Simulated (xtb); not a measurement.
xtb input (GFN-FF):

```bash
xtb mol.xyz --gfnff --opt tight --chrg 0 --uhf 0
```
mol.xyz:
```
2

Cd    -0.00000000    -0.00000000    -0.56714241
S      0.00000000     0.00000000     1.70142723
```

Output:

```
           -------------------------------------------------
          |                Calculation Setup                |
           -------------------------------------------------

          ==================== Thresholds ====================
          CN  :   150.00000
          rep :   500.00000
          disp:  2500.00000
          HB1 :   250.00000
          HB2 :   450.00000

          Pauling EN used:
          Z :16  EN :  2.58
          Z :48  EN :  1.69
          electric field strengths (au): 0.000

           -------------------------------------------------
          |           Force Field Initialization            |
           -------------------------------------------------

          distances ...
          ----------------------------------------
          generating topology and atomic info file ...
          pair mat ...
          computing topology distances matrix with Floyd-Warshall algo ...
          making topology EEQ charges ...
          #fragments for EEQ constrain: 1
          ----------------------------------------
          generating topology and atomic info file ...
          pair mat ...
          computing topology distances matrix with Floyd-Warshall algo ...
          making topology EEQ charges ...
          #fragments for EEQ constrain: 1
          rings ...
          # BATM   0
          # H in HB   0
          doing iterative Hueckel for 1 subsystem(s) ...

  atom   neighbors  erfCN metchar sp-hybrid imet pi  qest     coordinates
    1  Cd      1    0.97   0.02         2    2    0   0.162   -0.000000   -0.000000   -1.071744
    2  S       1    0.97   0.00         1    0    0  -0.162    0.000000    0.000000    3.215231

          #atoms :   2
          #bonds :   1
          #angl  :   0
          #tors  :   0
          #nmol  :   1
          #optfrag :   1
           -------------------------------------------------
          |                   G F N - F F                   |
          |          A general generic force-field          |
          |                  Version 1.0.3                  |
           -------------------------------------------------
          Number of HB bonds (bound hydrogen)     0
          Number of HB bonds (unbound hydrogen)   0
          Number of XB bonds                      0

 E+G (total)                   0 d,  0 h,  0 min,  0.000 sec
 distance/D3 list               ...        0 min,  0.000 sec (  1.133%)
 non bonded repulsion           ...        0 min,  0.000 sec ( 15.515%)
 dCN                            ...        0 min,  0.000 sec (  2.098%)
 EEQ energy and q               ...        0 min,  0.000 sec ( 19.318%)
 D3                             ...        0 min,  0.000 sec ( 28.959%)
 EEQ gradient                   ...        0 min,  0.000 sec (  4.263%)
 bonds                          ...        0 min,  0.000 sec (  7.194%)
 bend and torsion               ...        0 min,  0.000 sec (  0.853%)
 bonded ATM                     ...        0 min,  0.000 sec (  0.535%)
 HB/XB (incl list setup)        ...        0 min,  0.000 sec ( 11.127%)

         :::::::::::::::::::::::::::::::::::::::::::::::::::::
         ::                     SUMMARY                     ::
         :::::::::::::::::::::::::::::::::::::::::::::::::::::
         :: total energy              -0.067084803116 Eh    ::
         :: gradient norm              0.011616250763 Eh/a0 ::
         ::.................................................::
         :: bond energy               -0.061838073804 Eh    ::
         :: angle energy               0.000000000000 Eh    ::
         :: torsion energy             0.000000000000 Eh    ::
         :: repulsion energy           0.000799592953 Eh    ::
         :: electrostat energy        -0.005354850795 Eh    ::
         :: dispersion energy         -0.000691471471 Eh    ::
         :: HB energy                  0.000000000000 Eh    ::
         :: XB energy                  0.000000000000 Eh    ::
         :: bonded atm energy          0.000000000000 Eh    ::
         :: external energy            0.000000000000 Eh    ::
         :: add. restraining           0.000000000000 Eh    ::
         :: total charge               0.000000000000 e     ::
         :::::::::::::::::::::::::::::::::::::::::::::::::::::

      -----------------------------------------------------------
     |                   =====================                   |
     |                        A N C O P T                        |
     |                   =====================                   |
     |               Approximate Normal Coordinate               |
     |                Rational Function Optimizer                |
      -----------------------------------------------------------
      -----------------------------------------------------------
     |                   =====================                   |
     |                        A N C O P T                        |
     |                   =====================                   |
     |               Approximate Normal Coordinate               |
     |                Rational Function Optimizer                |
      -----------------------------------------------------------

          ...................................................
          :                      SETUP                      :
          :.................................................:
          :   optimization level             tight          :
          :   max. optcycles                   200          :
          :   ANC micro-cycles                  20          :
          :   degrees of freedom                 1          :
          :.................................................:
          :   RF solver                   davidson          :
          :   write xtbopt.log                true          :
          :   linear (good luck)              true          :
          :   energy convergence         0.1000000E-05 Eh   :
          :   grad. convergence          0.8000000E-03 Eh/α :
          :   maxmium RF displ.          1.0000000          :
          :   Hlow (freq-cutoff)         0.1000000E-01      :
          :   Hmax (freq-cutoff)         5.0000000          :
          :   S6 in model hess.         20.0000000          :
          ...................................................

generating ANC from exact Hessian ...
Using GFN-FF Lindh-Hessian
 Shifting diagonal of input Hessian by    0.0000000000000000
 Lowest  eigenvalues of input Hessian
    0.000000    0.000000    0.000000    0.000000    0.000000    0.133323
 Highest eigenvalues
    0.000000    0.000000    0.000000    0.000000    0.000000    0.133323

........................................................................
.............................. CYCLE    1 ..............................
........................................................................
     iter. time                 ...        0 min,  0.000 sec
 * total energy  :    -0.0670848 Eh     change        0.0000000E+00 Eh
   gradient norm :     0.0116163 Eh/α   predicted     0.0000000E+00 (   0.00%)
   displ. norm   :     0.0864770 α      lambda       -0.1004538E-02
   maximum displ.:     0.0864770 α      in ANC's #1, #1, #1, ...

........................................................................
.............................. CYCLE    2 ..............................
........................................................................
     iter. time                 ...        0 min,  0.000 sec
 * total energy  :    -0.0675777 Eh     change       -0.4928891E-03 Eh
   gradient norm :     0.0004715 Eh/α   predicted    -0.5060254E-03 (   2.67%)
   displ. norm   :     0.0050599 α      lambda       -0.1589013E-05
   maximum displ.:     0.0050599 α      in ANC's #1, #1, #1, ...

........................................................................
.............................. CYCLE    3 ..............................
........................................................................
     iter. time                 ...        0 min,  0.000 sec
 * total energy  :    -0.0675782 Eh     change       -0.4858480E-06 Eh
   gradient norm :     0.0002786 Eh/α   predicted    -0.7952990E-06 (  63.69%)
   displ. norm   :     0.0018791 α      lambda       -0.3470302E-06
   maximum displ.:     0.0018791 α      in ANC's #1, #1, #1, ...

   *** GEOMETRY OPTIMIZATION CONVERGED AFTER 3 ITERATIONS ***

------------------------------------------------------------------------
 total energy gain   :        -0.0004934 Eh       -0.3096 kcal/mol
 total RMSD          :         0.0575706 a0        0.0305 Å
 total power (kW/mol):        -0.4317853 (step)-1316.3101 (real)
------------------------------------------------------------------------

 ANCopt (total)                0 d,  0 h,  0 min,  0.001 sec
 optimizer setup                ...        0 min,  0.000 sec ( 15.682%)
 model hessian                  ...        0 min,  0.000 sec (  4.664%)
 ANC generation                 ...        0 min,  0.000 sec ( 19.675%)
 coordinate transformation      ...        0 min,  0.000 sec (  2.807%)
 single point calculation       ...        0 min,  0.000 sec ( 10.106%)
 optimization log               ...        0 min,  0.000 sec (  9.303%)
 hessian update                 ...        0 min,  0.000 sec (  0.783%)
 rational function              ...        0 min,  0.000 sec ( 19.762%)

================
 final structure:
================
2
 xtb: 6.7.1
Cd           0.00000000000000        0.00000000000000       -0.53667737818836
S            0.00000000000000        0.00000000000000        1.67096219818836
Note: The following floating-point exceptions are signalling: IEEE_DIVIDE_BY_ZERO IEEE_UNDERFLOW_FLAG IEEE_DENORMAL
normal termination of xtb

 Bond Distances (Angstroems)
 ---------------------------
Cd1-S2=2.2076        S2-Cd1=2.2076
 Cd S  Rav=2.2076 sigma=0.0000  Rmin=2.2076  Rmax=2.2076     1

 selected bond angles (degree)
 --------------------

 selected dihedral angles (degree)
 ---------------------------------

           -------------------------------------------------
          |                Final Singlepoint                |
           -------------------------------------------------
         :::::::::::::::::::::::::::::::::::::::::::::::::::::
         ::                     SUMMARY                     ::
         :::::::::::::::::::::::::::::::::::::::::::::::::::::
         :: total energy              -0.067578178091 Eh    ::
         :: gradient norm              0.000278559984 Eh/a0 ::
         ::.................................................::
         :: bond energy               -0.062710053266 Eh    ::
         :: angle energy               0.000000000000 Eh    ::
         :: torsion energy             0.000000000000 Eh    ::
         :: repulsion energy           0.001251587768 Eh    ::
         :: electrostat energy        -0.005429348617 Eh    ::
         :: dispersion energy         -0.000690363977 Eh    ::
         :: HB energy                  0.000000000000 Eh    ::
         :: XB energy                  0.000000000000 Eh    ::
         :: bonded atm energy          0.000000000000 Eh    ::
         :: external energy            0.000000000000 Eh    ::
         :: add. restraining           0.000000000000 Eh    ::
         :: total charge               0.000000000000 e     ::
         :::::::::::::::::::::::::::::::::::::::::::::::::::::

           -------------------------------------------------
          |                Property Printout                |
           -------------------------------------------------

molecular dipole:
                 x           y           z       tot (Debye)
 q only:        0.000       0.000      -0.447       1.137
           -------------------------------------------------
          |                Geometry Summary                 |
           -------------------------------------------------

      molecular mass/u    :      144.4763452
   center of mass at/Å    :        0.0000000       0.0000000      -0.0467183
  moments of inertia/u·Å² :        0.0000000E+00   0.1215903E+03   0.1215903E+03
rotational constants/cm⁻¹ :             Infinity   0.1386429E+00   0.1386429E+00

 * 1 selected distances

     #   Z          #   Z                                           value/Å
     0   0          0   0                                         0.0000000 (max)

 * 0 distinct bonds (by element types)

   Z      Z             #   av. dist./Å        max./Å        min./Å

optimized geometry written to: xtbopt.xyz

           -------------------------------------------------
          | TOTAL ENERGY               -0.067578178091 Eh   |
          | GRADIENT NORM               0.000278559984 Eh/α |
           -------------------------------------------------
########################################################################
[WARNING] Runtime exception occurred
-1- gfnff_setup: Could not read topology file.
########################################################################

------------------------------------------------------------------------
------------------------------------------------------------------------
 total:
 SCF:
 ANC optimizer:
```
